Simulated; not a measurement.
Results of a calculation; reference values are marked as such.
Hs, configuration [Rn] 5f13.5 6d6.5 7s2 (fractional occupations, a model configuration). Code: a radial shooting solver on a logarithmic mesh with Libxc functionals. Model: scalar-relativistic Kohn-Sham, PBE, spin-polarised, spherical densities, point nucleus; open shells are filled with parallel spins first (spin-orbit coupling, left out, can overturn this in heavy ions).

Radial electron density D(r) = 4 pi r^2 rho(r):

```
   r/bohr * D(r) (the largest magnitude, 224, reaches the edge; | marks zero)
 0.001393 |                  *
 0.001918 |                        *
 0.002621 |                              *
 0.003581 |                                    *
 0.004931 |                                        *
 0.006736 |                                        *
 0.009203 |                                     *
  0.01257 |                                  *
  0.01731 |                                     *
  0.02365 |                                               *
  0.03232 |                                                      *
  0.04415 |                                                *
   0.0608 |                                           *
  0.08306 |                                                   *
   0.1135 |                                                 *
    0.155 |                                    *
   0.2135 |                                         *
   0.2916 |                               *
   0.3984 |                *
   0.5487 |                *
   0.7496 |          *
    1.024 |     *
    1.399 |  *
    1.927 | *
    2.632 |*
    3.596 *
    4.912 *
    6.765 *
    9.242 *
```

D(r) has 5 maxima, at r = 0.00579, 0.0328, 0.0952, 0.226, 0.519 bohr, and minima at 0.0131, 0.0584, 0.164, 0.439 bohr, inside which lie 1.79, 10.55, 30.36, 63.01 electrons.

The run behind this took 0.54 s on one thread (processor not recorded).
